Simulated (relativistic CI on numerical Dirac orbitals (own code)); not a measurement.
One change at a time: Am⁶³⁺

Base calculation: Dirac-Coulomb-Breit CI, orbitals from a KLI potential per configuration, model QED (radiative potential, 1s self-energy scaled to tabulated hydrogen-like ionisation energies), unscaled Slater integrals.

Configurations in the expansion (outside the closed core [Ar] 3d10): 4s2 4p2, 4s2 4p 4d, 4s 4p3, 4s2 4d2, 4p4, 4s2 4p 4f, 4s 4p2 4d, 4s2 4f2, 4s 4p2 4f, 4p2 4d2, 4s2 4d 4f, 4s 4p 4d2, 4p3 4d, 4p2 4f2, 4s 4p 4d 4f, 4p3 4f, 4s 4p 4f2, 4p2 4d 4f, 4s2 4d 5s, 4s2 4p 5s, 4s2 4f 5s, 4s2 4p 5p, 4s 4p 4d 5s, 4p3 5s, 4s2 4p 5d, 4s 4p2 5s, 4s 4p 4f 5s, 4s2 4p 5f, 4p2 4d 5s, 4s2 4p 5g, 4s 4p2 5p, 4p2 4f 5s, 4s2 5s2, 4s 4p2 5d, 4s 4p2 5f, 4s2 4p 6s. Levels of other configurations are missing.

Variants: (1) P86 correlation estimate; (2) configuration mixing switched off; (3) QED terms removed. Shifts of the energy above 4s2 4p2 3P_0, in eV, for the lowest level and the first level of each name with at least 55 % of one term (blank where a level changes its place among those of its configuration and J or its character, or is not in the variant):

```csv
Level,Base,Δ(1),Δ(2),Δ(3)
4s2 4p2 3P_0,0.00,0.00,0.00,0.00
4s2 4p2 3P_1,365.22,0.00,+0.15,-0.11
4s2 4p2 1D_2,371.29,0.00,+0.57,-0.10
4s2 4p 4d 3F°_2,594.59,+0.19,-0.29,+0.76
4s2 4p2 3P_2,741.26,0.00,+1.74,-0.18
4s2 4p2 1S_0,754.60,0.00,+2.39,-0.19
4s 4p3 3D°_3,893.15,+0.06,+2.20,+3.19
4s 4p3 3P°_0,901.18,+0.07,+4.23,+3.13
4s 4p3 1D°_2,914.96,+0.07,+6.56,+3.06
4s2 4p 4f 3G_3,930.26,-0.12,+0.54,+0.79
4s2 4p 4d 3P°_0,986.95,+0.19,-2.85,+0.80
4s2 4p 4d 3F°_4,1043.16,+0.19,+0.41,+0.51
4s2 4p 4d 3D°_3,1068.86,+0.19,-0.28,+0.55
4p4 3P_2,1070.02,+0.13,+9.58,+6.32
```

At this charge energies of transitions that change n are usually good to better than 1 %, and those within a shell (Δn = 0) to a few per cent.

Ionisation energy from one configuration of each of the two ions, the ground ones as tabulated or assumed: base 4641.96 eV; P86 correlation estimate 4643.37 eV. The NIST ASD value (theoretical) is 4642 ± 19 eV.

LS names give the leading component of a level, which can be under half, so a name can repeat, a term be missing and a line seem to break the LS rules.

Time and hardware: 4 timed runs behind this took 3.1 to 4.6 s of wall time each, on one thread (processor not recorded).
